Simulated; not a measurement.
Isolated molecules relaxed with PBE0-D4/def2-TZVP; ΔE leaves out vibrations. CBS: MP2 limit from def2 TZ/QZ plus the TZ coupled-cluster correction, frozen cores. This one scheme is used for every species. DFT in def2-TZVPP. HSE06 is defined as in plane-wave codes. For Ge outer-core shells are correlated without core-valence functions, which leaves a few kJ/mol of doubt a bond. Scalar relativity is left out up to krypton. One conformer a species, not always the lowest.

Consider the hydrogenolysis of a Ge–N bond: `C[CH2][GeH2][NH2]` + H₂ → `C[CH2][GeH3]` + NH₃.

| level | ΔE (kJ/mol) | difference from CCSD(T)/CBS |
| --- | --- | --- |
| LDA (SPW92) | -24.3 | -4.7 |
| revPBE-D4 | -17.4 | 2.2 |
| r2SCAN-D4 | -19.7 | -0.1 |
| r2SCANh-D4 | -20.8 | -1.2 |
| HSE06-D4 | -24.3 | -4.7 |
| BHLYP-D4 | -23.5 | -3.9 |
| ωB97M-V | -20.9 | -1.3 |
| B2PLYP | -22.4 | -2.8 |
| PBE | -26.5 | -6.9 |
| revPBE | -28.5 | -8.9 |
| HSE06 | -28.3 | -8.7 |
| LC-ωPBE | -26.6 | -7.0 |
| SCS-MP2/def2-TZVPP | -15.5 | 4.1 |
| CCSD/def2-TZVPP | -22.4 | -2.8 |
| CCSD(T)/def2-TZVPP | -18.7 | 0.9 |
| MP2/def2-QZVPP | -13.0 | 6.6 |
| CCSD(T)/CBS | -19.6 | 0 |

Largest T1 diagnostic among the species: 0.010.

In def2-TZVPP, CCSD(T) changes the Hartree–Fock value by +14.8 kJ/mol (the triples alone add +3.8 kJ/mol) and MP2 changes it by +21.2 kJ/mol. The D4 term adds +7.6 kJ/mol with B3LYP and +4.3 kJ/mol with PBE0; it sums over pairs of atoms, weighted by their polarisabilities, and B3LYP, whose exchange is more repulsive, gets the larger term.

CCSD(T)/CBS has its own doubt, a few kJ/mol and more with outer-core shells, so smaller differences from it don't rank the levels.

B3LYP here is the variant with VWN-RPA as its local correlation; programs differ in this.

Wall times of runs on species here (2 to 13 atoms): revPBE-D4/def2-TZVPP single point (4 runs), 0.1 to 2.6 s each; LC-wPBE/def2-TZVPP single point (3 runs), 0.75 to 3.4 s each; PBE0-D4/def2-TZVP relaxation (4 runs), 0.15 to 30 s each; PBE0-D4/def2-TZVP vibrational analysis (4 runs), 0.15 s to 3.6 min each. They ran on 2 to 4 threads of various AMD EPYC and Arm Neoverse processors (where recorded). Some hosts were shared, so the times are rough. The program was a development build.
